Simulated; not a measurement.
Two structures of CH7BOS, singlet, reached by relaxing down either side of one saddle point (PBE0-D4/def2-TZVP). Energies are electronic, without zero-point energy. Basis: def2-TZVPP and def2-QZVPP; cores frozen in the correlated methods. Extrapolation: Hartree–Fock as exp(−7.88 √X), correlation as X^−2.97. First:

B1  (0.440, -0.809, -0.629)
S2  (2.272, -0.931, -0.257)
H3  (0.128, -0.670, -1.778)
H4  (-0.156, -1.648, -0.001)
H5  (0.718, 0.767, 0.731)
O6  (0.007, 0.624, 0.084)
C7  (-1.294, 0.691, 0.678)
H8  (2.738, -0.147, -1.243)
H9  (-1.401, -0.071, 1.451)
H10  (-1.447, 1.690, 1.086)
H11  (-2.006, 0.503, -0.122)
(Å)

Second:

```csv
atom,x (Å),y (Å),z (Å)
B1,-0.2787,-0.8751,-0.9325
S2,2.5388,-0.4488,0.0301
H3,0.1927,-1.0472,-2.0194
H4,-0.4215,-1.7682,-0.1401
H5,2.2417,0.1876,1.1735
O6,-0.7735,0.3509,-0.6726
C7,-1.3628,0.6606,0.5700
H8,2.4207,0.6761,-0.6918
H9,-1.4637,-0.2305,1.1969
H10,-0.7448,1.3982,1.0892
H11,-2.3489,1.0965,0.3967
```

**Question.** Which bonds change from the first to the second?

**Answer.** BH₃S ([BH2][SH]) + CH₄O ([CH3][OH]) → CH₅BO ([BH2][O][CH3]) + H₂S; bonds formed: S2–H5; dative contacts that become bonds: B1–O6; bonds broken: B1–S2, H5–O6.

**Question.** Give the saddle point's structure and its height above each. (To be estimated.)

**Answer.** The calculation gives: 76.4 kJ/mol above the first and 90.7 kJ/mol above the second (CCSD(T) at an estimated basis limit (MP2 extrapolated from triple and quadruple zeta, plus CCSD(T) − MP2 in triple zeta)).
```
atom    x (Å)    y (Å)    z (Å)
  B1   0.2092  -0.7296  -0.7378
  S2   2.1060  -0.7001   0.0612
  H3   0.2909  -0.7424  -1.9334
  H4  -0.3425  -1.6488  -0.1916
  H5   1.1191   0.4126   0.3703
  O6  -0.1401   0.6153  -0.1521
  C7  -1.2601   0.6769   0.7076
  H8   2.6934   0.0160  -0.9123
  H9  -1.1653  -0.0288   1.5407
 H10  -1.3407   1.6932   1.0961
 H11  -2.1699   0.4355   0.1513
```

No T1 diagnostic of these runs exceeds 0.013.

Labels in which every atom is bracketed show which atoms are joined, not bond orders.

For scale, one of the runs: CCSD(T)/def2-TZVPP, 233 basis functions, launched by `dft run in.yaml --threads 4 --pin off --events-out ev --progress --plain --max-ram 9574MiB`. Time: 2.2 min of wall clock on 4 CPU threads of an Arm Neoverse N1; the host was shared. Peak host memory: 4.2 GiB.
